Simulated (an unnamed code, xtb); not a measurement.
## Two structures of CH6CuSbSi

Structure X: a singlet given by its coordinates. Structure Y: a singlet given by its coordinates. Both are isolated molecules in the gas phase, relaxed with PBE0-D3(BJ)/def2-SVP.

X (Å):

```xyz
10

C     0.1534   -0.8647   -2.0652
Cu   -0.2111    0.4419   -0.6556
Sb    1.1123   -0.1974    1.5661
Si    1.4014   -1.4549   -0.8321
H     0.6018   -0.5124   -3.0044
H    -0.6768   -1.5621   -2.2479
H     2.8121   -1.0782   -1.1579
H     1.3582   -2.8809   -0.3683
H    -0.2844   -1.1302    1.9337
H     0.0065    1.1095    0.8623
```

Close contacts (Å): C1–Cu2 1.96, C1–Si4 1.85, Cu2–Sb3 2.66, Cu2–Si4 2.50, Sb3–Si4 2.72, C1–H5 1.10, C1–H6 1.10, Cu2–H10 1.67, Sb3–H9 1.72, Sb3–H10 1.85, Si4–H7 1.50, Si4–H8 1.50.

Y (Å):

```xyz
10

C     1.5183   -0.3905   -0.1030
Cu   -1.3712   -2.3185    0.8786
Sb   -2.1106   -1.8779   -1.5002
Si   -0.0383   -0.5696    0.9637
H     2.0432   -1.3477   -0.2323
H     1.2950    0.0342   -1.0937
H     2.2029    0.3091    0.4087
H    -0.6831    0.7957    0.8416
H    -0.6314   -2.4810   -2.1374
H    -1.5012   -0.2674   -1.5242
```

Close contacts (Å): C1–Si4 1.90, Cu2–Sb3 2.53, Cu2–Si4 2.20, C1–H5 1.10, C1–H6 1.10, C1–H7 1.10, Sb3–H9 1.72, Sb3–H10 1.72, Si4–H8 1.51.

Energies in hartree; the thermal terms are from PBE0-D3(BJ)/def2-SVP harmonic frequencies (ideal gas, rigid rotor, one conformer each, 298.15 K, 1 atm) and include the zero-point energy:

|  | X | Y |
| --- | --- | --- |
| E, CCSD(T)/def2-SVP | −2208.905837 | −2208.898070 |
| E, MP2/def2-SVP | −2208.874006 | −2208.859673 |
| E, MP2/def2-TZVPP | −2210.034270 | −2210.014262 |
| zero-point energy | 0.056585 | 0.058333 |
| H(298 K) − E | 0.065006 | 0.067988 |
| G(298 K) − E | 0.022913 | 0.022445 |

**Question.** Correct the CCSD(T) difference for the basis set by the MP2 change, then work out ΔE, ΔE₀, ΔH and ΔG for X → Y in kcal/mol (1 Eh = 627.51 kcal/mol) and the equilibrium ratio [Y]/[X].

**Answer.** 1. Differences Y − X: CCSD(T) +0.007767, MP2 in the small set +0.014333, MP2 in the large set +0.020008 Eh.
2. ΔE = +0.007767 + (+0.020008 − (+0.014333)) = +0.013442 Eh = +8.43 kcal/mol.
3. ΔE₀ = ΔE + ΔZPE = +0.013442 + (+0.001748) Eh = +9.53 kcal/mol.
4. ΔH = ΔE + (+0.002982) Eh = +10.31 kcal/mol.
5. ΔG = ΔE + (−0.000468) Eh = +8.14 kcal/mol, so ΔS = (ΔH − ΔG)/T = +30.4 J/(mol K).
6. kT = 0.9442 mEh, so K = [Y]/[X] = exp(−ΔG/kT) = exp(−13.74) ≈ 1.1 × 10^−6.

Structure X is favoured at this temperature. An error of 1 kcal/mol in ΔG would change K by a factor of 5.4. The basis-set step is large, which makes the value less sure. HF/def2-SVP gave ΔE the other sign. Large T1 diagnostics make the coupled-cluster value less sure. Mirror images and further conformers aren't counted.

Other levels gave ΔE = +6.0 (PBE0-D3(BJ)/def2-SVP); −0.8 (HF/def2-SVP); +9.0 (MP2/def2-SVP); +4.9 (CCSD(T)/def2-SVP) kcal/mol. The correlated steps freeze 15 core orbitals; the filled d shell of Sb is correlated; the last core shell of Cu is correlated, in a basis made for valence electrons. Atoms past krypton carry core potentials in the def2 sets, without spin–orbit terms. Programs: unnamed code.

The unnamed code was a development build.
